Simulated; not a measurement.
Values are calculated unless marked as measured or tabulated.
Neutral hassium, 108 electrons, occupied as [Rn] 5f14 6d8 (not the ground configuration).

Level of theory: Dirac Kohn-Sham, PBE, spin-unpolarised, spherical densities, finite nucleus; open shells are shared between the two j in proportion to 2j + 1; Fermi nuclear charge, rms radius 5.97 fm (estimated from 0.836 A^(1/3) + 0.57 fm) (a radial shooting solver on a logarithmic mesh with Libxc functionals).

Energy parts (eV):
| part | energy |
|---|---|
| total | -1166308.05 |
| kinetic | 1601208.57 |
| electron-nucleus | -3171395.63 |
| Hartree | 421644.97 |
| exchange-correlation | -17765.96 |

Orbitals (lengths in bohr, moments of r in powers of bohr; <r^-3> diverges for s and p1/2):
orbital  occ.  eigenvalue (eV)  <r^-3>       <r^4>  small-component weight
1s1/2       2        -173470.6       -   7.873e-08                1.88e-01
2s1/2       2        -34619.55       -   9.692e-06                4.59e-02
2p1/2       2        -33670.79       -   5.157e-06                4.64e-02
2p3/2       4        -24838.81   64350  0.00001385                3.59e-02
3s1/2       2        -9170.536       -   0.0003470                1.61e-02
3p1/2       2        -8711.805       -   0.0002824                1.61e-02
3p3/2       4        -6594.619   17180   0.0005761                1.30e-02
3d3/2       4        -5874.763    3105   0.0003495                1.29e-02
3d5/2       6        -5496.489    2133   0.0004208                1.22e-02
4s1/2       2        -2556.042       -    0.006579                6.19e-03
4p1/2       2        -2334.586       -    0.006393                6.11e-03
4p3/2       4        -1740.525    4945     0.01185                4.91e-03
4d3/2       4        -1394.453   867.7     0.01140                4.69e-03
4d5/2       6        -1294.839   575.7     0.01329                4.43e-03
4f5/2       6        -839.6340   154.5     0.01128                4.08e-03
4f7/2       8        -810.7959   140.9     0.01212                3.97e-03
5s1/2       2        -630.7711       -     0.09905                2.28e-03
5p1/2       2        -534.1441       -      0.1099                2.17e-03
5p3/2       4        -369.5865    1361      0.2049                1.69e-03
5d3/2       4        -228.5882   212.1      0.2852                1.46e-03
5d5/2       6        -204.8302   137.6      0.3374                1.36e-03
5f5/2       6         -42.3432   25.02      0.9841                9.11e-04
5f7/2       8         -37.8589   22.28       1.108                8.71e-04
6s1/2       2        -101.2579       -       1.991                6.21e-04
6p1/2       2         -68.8532       -       2.858                5.28e-04
6p3/2       4         -38.7052   228.2       6.786                3.48e-04
6d3/2     3.2          -4.9517   16.83       54.04                1.54e-04
6d5/2     4.8          -3.2143   9.366       95.20                1.24e-04

The highest occupied level is 6d5/2 at -3.214 eV. The electron density at the nucleus is 2.46e+07 e/bohr^3.

Time and hardware: the run behind this took 0.29 s of wall time on one thread (processor not recorded).
